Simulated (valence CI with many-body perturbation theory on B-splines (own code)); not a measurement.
Forbidden lines of Fr46+

Method: relativistic CI+MBPT: five valence electrons over a frozen Dirac-Fock core [Kr], a basis of 7 s, 7 p, 8 d, 6 f, 4 g, 1 h functions for each j, with the one-electron correlation potential Σ1, the two-electron term Σ2, the three-electron term Σ3, Breit, model QED; selected CI, second order for the rest (own B-spline code, finite nucleus).

No measured spectrum was set against this ion. As an estimate, large intervals hold to a few tenths of a per cent, small ones and those within an open d or f shell to about a per cent. The list stops below the first excitations out of the core. Only levels of the ground parity were solved; by the run's estimate the other parity begins above the list, which can be wrong where configurations are misplaced.

Lines 1 to 50 of 120 in falling wavelength, among levels below 167.14 eV, chosen from the decays that carry over 1 % of a level's rate. Wavelengths and rates use the calculated energies. Electric multipoles are in the length gauge, E1 and E2 with the static RPA response of the core. S is in atomic units (e²a₀⁴ for E2 and M2, e²a₀⁶ for E3), for M1 in squared Bohr magnetons. Weak lines are less certain than strong ones. Lines between different terms over intervals too small for the method are left out, as are lines whose strength nearly cancels. The highest levels of a list are the least certain.

Levels are named by their leading jj configuration (3d3/2^4 stands for four electrons in 3d with j = 3/2), which in mixed levels can hold well under half, so a name can repeat and another be missing. Letters in brackets count levels of one name in rising energy.

| λ vac (Å) | Upper | Lower | Type | A (s⁻¹) | S (a.u.) |
| --- | --- | --- | --- | --- | --- |
| 10270 | (4d3/2^3 4d5/2^2) J=11/2 | (4d3/2^3 4d5/2^2) J=7/2 [a] | E2 | 2.96e-07 | 3.62e-04 |
| 5418 | (4d3/2^3 4d5/2^2) J=9/2 | (4d3/2^3 4d5/2^2) J=11/2 | M1 | 4.71e+01 | 2.78e+00 |
| 3547 | (4d3/2^3 4d5/2^2) J=9/2 | (4d3/2^3 4d5/2^2) J=7/2 [a] | M1 | 1.95e+02 | 3.23e+00 |
| 2799 | (4d3/2^3 4d5/2^2) J=5/2 [b] | (4d3/2^3 4d5/2^2) J=3/2 [a] | M1 | 3.02e+02 | 1.47e+00 |
| 1991 | (4d3/2^3 4d5/2^2) J=1/2 | (4d3/2^3 4d5/2^2) J=3/2 [a] | M1 | 2.46e+03 | 1.44e+00 |
| 1715 | (4d3/2^3 4d5/2^2) J=7/2 [b] | (4d3/2^3 4d5/2^2) J=7/2 [a] | M1 | 3.60e+02 | 5.38e-01 |
| 1176 | (4d3/2^3 4d5/2^2) J=3/2 [b] | (4d3/2^3 4d5/2^2) J=5/2 [b] | M1 | 1.03e+03 | 2.47e-01 |
| 1139 | (4d3/2^3 4d5/2^2) J=5/2 [b] | (4d3/2^3 4d5/2^2) J=5/2 [a] | M1 | 4.39e+03 | 1.44e+00 |
| 872.1 | (4d3/2^2 4d5/2^3) J=3/2 [c] | (4d3/2^2 4d5/2^3) J=5/2 [c] | M1 | 5.61e+03 | 5.52e-01 |
| 828.0 | (4d3/2^3 4d5/2^2) J=3/2 [b] | (4d3/2^3 4d5/2^2) J=3/2 [a] | M1 | 3.05e+03 | 2.57e-01 |
| 588.1 | (4d3/2^2 4d5/2^3) J=5/2 [d] | (4d3/2^2 4d5/2^3) J=5/2 [b] | M1 | 9.74e+03 | 4.41e-01 |
| 578.5 | (4d3/2^3 4d5/2^2) J=3/2 [b] | (4d3/2^3 4d5/2^2) J=5/2 [a] | M1 | 2.31e+03 | 6.63e-02 |
| 480.8 | (4d3/2^2 4d5/2^3) J=5/2 [d] | (4d3/2^2 4d5/2^3) J=7/2 [a] | M1 | 9.96e+03 | 2.46e-01 |
| 453.7 | (4d3/2^2 4d5/2^3) J=1/2 [a] | (4d3/2^3 4d5/2^2) J=3/2 [b] | M1 | 6.86e+04 | 4.75e-01 |
| 437.1 | (4d3/2^2 4d5/2^3) J=3/2 [a] | (4d3/2^3 4d5/2^2) J=3/2 [b] | M1 | 3.10e+04 | 3.84e-01 |
| 430.9 | (4d3/2^2 4d5/2^3) J=5/2 [b] | (4d3/2^3 4d5/2^2) J=3/2 [b] | M1 | 3.80e+04 | 6.76e-01 |
| 400.1 | (4d3/2 4d5/2^4) J=11/2 | (4d3/2^2 4d5/2^3) J=9/2 [c] | M1 | 1.27e+04 | 3.62e-01 |
| 371.1 | (4d3/2^2 4d5/2^3) J=5/2 [c] | (4d3/2^3 4d5/2^2) J=3/2 [b] | M1 | 2.00e+05 | 2.27e+00 |
| 369.5 | (4d3/2^2 4d5/2^3) J=3/2 [b] | (4d3/2^3 4d5/2^2) J=3/2 [b] | M1 | 4.18e+03 | 3.13e-02 |
| 364.2 | (4d3/2^2 4d5/2^3) J=9/2 [a] | (4d3/2^3 4d5/2^2) J=7/2 [b] | M1 | 7.61e+04 | 1.36e+00 |
| 358.2 | (4d3/2^2 4d5/2^3) J=7/2 [a] | (4d3/2^3 4d5/2^2) J=5/2 [b] | M1 | 1.39e+05 | 1.89e+00 |
| 357.6 | (4d3/2^2 4d5/2^3) J=5/2 [a] | (4d3/2^3 4d5/2^2) J=3/2 [a] | M1 | 3.58e+04 | 3.64e-01 |
| 349.9 | (4d3/2 4d5/2^4) J=3/2 [a] | (4d3/2^2 4d5/2^3) J=1/2 [b] | M1 | 3.35e+04 | 2.13e-01 |
| 349.7 | (4d3/2^2 4d5/2^3) J=5/2 [a] | (4d3/2^3 4d5/2^2) J=7/2 [a] | M1 | 1.01e+05 | 9.62e-01 |
| 344.3 | (4d3/2^3 4d5/2^2) J=5/2 [a] | (4d3/2^4 4d5/2) J=5/2 | M1 | 7.78e+05 | 7.06e+00 |
| 343.7 | (4d3/2^2 4d5/2^3) J=1/2 [a] | (4d3/2^3 4d5/2^2) J=1/2 | M1 | 3.02e+05 | 9.09e-01 |
| 341.3 | (4d3/2^2 4d5/2^3) J=7/2 [a] | (4d3/2^3 4d5/2^2) J=9/2 | M1 | 2.00e+05 | 2.35e+00 |
| 339.6 | (4d3/2^2 4d5/2^3) J=1/2 [b] | (4d3/2^3 4d5/2^2) J=3/2 [b] | M1 | 2.34e+04 | 6.80e-02 |
| 334.5 | (4d3/2^2 4d5/2^3) J=11/2 | (4d3/2^3 4d5/2^2) J=9/2 | M1 | 8.67e+04 | 1.44e+00 |
| 334.1 | (4d3/2^2 4d5/2^3) J=3/2 [a] | (4d3/2^3 4d5/2^2) J=1/2 | M1 | 7.43e+04 | 4.11e-01 |
| 332.4 | (4d3/2^2 4d5/2^3) J=5/2 [b] | (4d3/2^3 4d5/2^2) J=7/2 [b] | M1 | 8.84e+04 | 7.22e-01 |
| 332.4 | (4d3/2 4d5/2^4) J=7/2 [a] | (4d3/2^2 4d5/2^3) J=5/2 [c] | M1 | 1.44e+05 | 1.57e+00 |
| 328.2 | (4d3/2 4d5/2^4) J=5/2 [a] | (4d3/2^2 4d5/2^3) J=3/2 [a] | M1 | 1.72e+05 | 1.35e+00 |
| 328.2 | (4d3/2^2 4d5/2^3) J=9/2 [a] | (4d3/2^3 4d5/2^2) J=9/2 | M1 | 7.43e+03 | 9.74e-02 |
| 326.6 | (4d3/2 4d5/2^4) J=9/2 | (4d3/2^2 4d5/2^3) J=7/2 [c] | M1 | 1.15e+05 | 1.49e+00 |
| 321.8 | (4d3/2 4d5/2^4) J=3/2 [a] | (4d3/2^2 4d5/2^3) J=5/2 [c] | M1 | 1.61e+05 | 7.95e-01 |
| 318.6 | (4d3/2^2 4d5/2^3) J=3/2 [a] | (4d3/2^3 4d5/2^2) J=5/2 [b] | M1 | 2.60e+05 | 1.25e+00 |
| 318.4 | (4d3/2 4d5/2^4) J=7/2 [a] | (4d3/2^2 4d5/2^3) J=9/2 [b] | M1 | 1.32e+05 | 1.26e+00 |
| 315.4 | (4d3/2^2 4d5/2^3) J=5/2 [b] | (4d3/2^3 4d5/2^2) J=5/2 [b] | M1 | 3.02e+05 | 2.11e+00 |
| 315.1 | (4d3/2^2 4d5/2^3) J=11/2 | (4d3/2^3 4d5/2^2) J=11/2 | M1 | 5.12e+05 | 7.12e+00 |
| 311.3 | (4d3/2^2 4d5/2^3) J=7/2 [a] | (4d3/2^3 4d5/2^2) J=7/2 [a] | M1 | 3.21e+05 | 2.88e+00 |
| 309.7 | (4d3/2 4d5/2^4) J=5/2 [b] | (4d3/2^2 4d5/2^3) J=7/2 [c] | M1 | 8.15e+04 | 5.38e-01 |
| 309.4 | (4d3/2^2 4d5/2^3) J=9/2 [a] | (4d3/2^3 4d5/2^2) J=11/2 | M1 | 1.99e+05 | 2.19e+00 |
| 308.2 | (4d3/2 4d5/2^4) J=11/2 | (4d3/2^2 4d5/2^3) J=9/2 [b] | M1 | 1.18e+05 | 1.53e+00 |
| 307.6 | (4d3/2^2 4d5/2^3) J=9/2 [b] | (4d3/2^3 4d5/2^2) J=7/2 [b] | M1 | 8.95e+04 | 9.66e-01 |
| 301.5 | (4d3/2^2 4d5/2^3) J=5/2 [a] | (4d3/2^3 4d5/2^2) J=5/2 [a] | M1 | 1.42e+06 | 8.68e+00 |
| 300.5 | (4d3/2^2 4d5/2^3) J=7/2 [b] | (4d3/2^3 4d5/2^2) J=7/2 [b] | M1 | 1.02e+05 | 8.24e-01 |
| 300.4 | (4d3/2^2 4d5/2^3) J=9/2 [a] | (4d3/2^3 4d5/2^2) J=7/2 [a] | M1 | 3.13e+05 | 3.15e+00 |
| 297.4 | (4d3/2^3 4d5/2^2) J=7/2 [a] | (4d3/2^4 4d5/2) J=5/2 | M1 | 3.65e+05 | 2.85e+00 |
| 295.6 | (4d3/2^2 4d5/2^3) J=5/2 [c] | (4d3/2^3 4d5/2^2) J=7/2 [b] | M1 | 3.09e+05 | 1.77e+00 |

Timing: the run behind this needed 3.9 min on one thread of Arm Neoverse V2. The host was shared with other jobs.
